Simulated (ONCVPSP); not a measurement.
Configuration tests for Th (ONCV)

Th (Z = 90), optimised norm-conserving Vanderbilt (ONCV), made with ONCVPSP 4.0.1 (PBE, scalar-relativistic). Core [Xe] 4f14 5d10, reference 6s2 6p6 6d3 7s1. Waves: 6s+7s: rc 2.40 bohr, ncon 4, nbas 8, qcut 6.4 1/bohr, 2 projectors; 6p: rc 2.60 bohr, ncon 3, nbas 7, qcut 5.9 1/bohr, 2 projectors, debl 0.7 Ha; 6d: rc 4.00 bohr, ncon 5, nbas 9, qcut 3.6 1/bohr, 2 projectors, debl 2.8 Ha; f scattering state at 0.29 Ha: rc 4.25 bohr, ncon 3, nbas 7, qcut 3 1/bohr, 3 projectors, debl 1.3 Ha. Local part: polynomial inside 1.70 bohr (lpopt 5, dvloc0 6 Ha). Core correction: Teter function, fcfact 3.25, rcfact 1.45.

In the p channel the program set the typed energies aside and used -0.823, 0.250 Ha. In the f channel the program set the typed energies aside and used -0.104, 1.196, 2.496 Ha.

Energies are relative to the spin-unpolarised reference configuration 6s2 6p6 6d3 7s1; without spin polarisation the order of configurations can differ from experiment.

| valence configuration | charge | ΔE all-electron (eV) | error AE − PS (meV) |
| --- | --- | --- | --- |
| 6s2 6p6 6d2 7s1 | +1 | 5.468 | 0.0 |
| 6s2 6p6 6d2 7s0 | +2 | 17.652 | -4.0 |
| 5f1 6s2 6p6 6d2 7s0 | +1 | 6.539 | +838 |

What are ΔE and the potential's error for 6s2 6p6 6d2 7s2?

ΔE = -1.418 eV all-electron; the error (AE − PS) is -1.5 meV.

Levels in the configuration 6s2 6p6 6d2 7s1:

```tsv
level	all-electron (eV)	pseudo (eV)
6s	-51.901	-51.880
6p	-29.331	-29.325
6d	-8.652	-8.655
7s	-9.457	-9.454
```

These tests converged, but a pseudo level misses the all-electron one widely, so the file describes the atom poorly there or has found another state: 5f1 6s2 6p6 6d2 7s0: 5f by 2.0 eV.

Note: no bound ghost flagged; GHOST(+) flagged for s at 130.8 eV.

Run time: the ONCVPSP run behind this took 12 s on one thread (processor not recorded). The command was `oncvpsp.x < Th.dat > Th.out`.
